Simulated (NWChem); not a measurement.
Molecule: BNH₃Cl₃; SMILES of its parts ClB(Cl)Cl.N

```xyz
8

B      0.0000     0.0000     0.0907
Cl     0.2650    -1.7606    -0.3704
Cl     1.3923     1.1098    -0.3704
Cl    -1.6572     0.6509    -0.3704
N      0.0000     0.0000     1.7267
H     -0.1442     0.9589     2.0809
H      0.9025    -0.3545     2.0809
H     -0.7583    -0.6044     2.0809
```
Atoms are numbered in this order, from 1.

Level: PBE-D3(BJ)/def2-SVP (NWChem), optimised geometry, unscaled harmonic frequencies. 

### Question
List the harmonic frequencies with IR intensities, and the thermochemistry.

### Answer
```csv
frequency (cm⁻¹),IR intensity (km/mol)
144,0.0
197,4.7
197,4.7
276,4.4
276,4.4
300,8.6
464,12.5
678,76.0
678,76.0
745,81.6
943,203.0
943,203.0
1278,168.2
1538,23.4
1538,23.4
3341,9.9
3469,44.2
3469,44.2
```

The zero-point energy is 29.3 kcal/mol and the thermal correction to the enthalpy at 298.15 K (with zero-point energy) comes out as 34.0 kcal/mol. The heat capacity Cv comes out as 21.7 cal/(mol K), the entropy at 298.15 K and 1 atm (symmetry number 3) is 80.1 cal/(mol K) and the dipole moment comes out as 6.30 D.

Rigid rotor and harmonic oscillator.
